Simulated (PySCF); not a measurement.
Spinor energies of Fr⁶⁸⁺ (francium, charge +68)

Start: [Ar] 3d1; 3d5/2 filled at m_j = +5/2. Calculated with PySCF 2.14 in an uncontracted even-tempered set (15 s from 24 bohr⁻², ratio 2.8; 13 p from 31 bohr⁻², ratio 2.8; 8 d from 31 bohr⁻², ratio 2.8; 3 f from 95 bohr⁻², ratio 3): generalised Hartree-Fock with the X2C-1e Hamiltonian and a Gaussian nucleus; one run each with spin-orbit coupling (SO) screened by Boettger's factors, then bare. This is a chosen level, not necessarily the ground level.

```tsv
spinor shell	electrons	ε, screened SO (eV)	ε, bare SO (eV)	weight of nominal j (bare SO)	rms radius, bare SO (bohr)
1s1/2	2	-107215.2	-107212.8	1.000	0.0166
2s1/2	2	-24126.3	-24125.7	1.000	0.0666
2p1/2	2	-23439.7	-23505.2	1.000	0.0558
3s1/2	2	-9387.1	-9387.0	1.000	0.164
3p1/2	2	-9107.4	-9124.1	1.000	0.154
3p3/2	4	-8339.7	-8335.0	1.000	0.170
3d5/2	1	-7863.3	-7855.0	1.000	0.148
```

(1) Where does 2p3/2 lie, and what is the 2p spin-orbit splitting (bare SO)?

```csv
quantity,screened SO,bare SO
E (hartree),-19021.58950,-19024.22150
M_J,5/2,5/2
⟨J²⟩,8.750,8.750
⟨L²⟩,6.120,6.126
⟨S²⟩,0.870,0.876
```

Each row is a mean over spinors that exchange with the open shell spreads, by up to 32.858 eV (3p3/2).

Breit and QED terms are absent; they matter most for the inner s and p1/2 levels.

Densities and radii are taken from the X2C orbitals without a picture-change correction, which distorts them close to the nucleus.

Answers

(1) At -20469.9 eV, 3035.3 eV above 2p1/2.
